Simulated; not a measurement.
Problem. Valence configurations of Rf II (all share [Rn]). Calculated with a radial shooting solver on a logarithmic mesh with Libxc functionals: Dirac Kohn-Sham, PBE, spin-unpolarised, spherical densities, finite nucleus; open shells fill j = l - 1/2 first; Fermi nuclear charge, rms radius 5.95 fm (estimated from 0.836 A^(1/3) + 0.57 fm). Order these by energy: 5f14 6d1.5 7s1.5; 5f12 6d3 7s2; 5f14 6d3; 5f14 6d1 7s2; 5f14 6d1 7p2; 5f14 7s2 7p1; 5f14 6d1 7s1 7p1; 5f14 6d2 7s1; 5f13.5 6d1.5 7s2; 5f12 6d1 7s2 7p2.

Solution. From the lowest, in eV above it: 5f14 6d1 7s2 0.000; 5f14 6d1.5 7s1.5 1.258; 5f14 6d2 7s1 2.593; 5f14 7s2 7p1 2.672; 5f14 6d1 7s1 7p1 4.720; 5f14 6d3 5.472; 5f13.5 6d1.5 7s2 7.472; 5f14 6d1 7p2 9.538; 5f12 6d3 7s2 35.569; 5f12 6d1 7s2 7p2 46.014. NIST lists [Rn] 5f14 6d1 7s2 as the ground configuration; this level of theory agrees among the configurations tried. The energies are those of spherical spin-averaged densities, not of single terms.

Timing: 10 timed runs behind this took 0.28 to 0.3 s of wall time each (median 0.29 s), on one thread (processor not recorded).
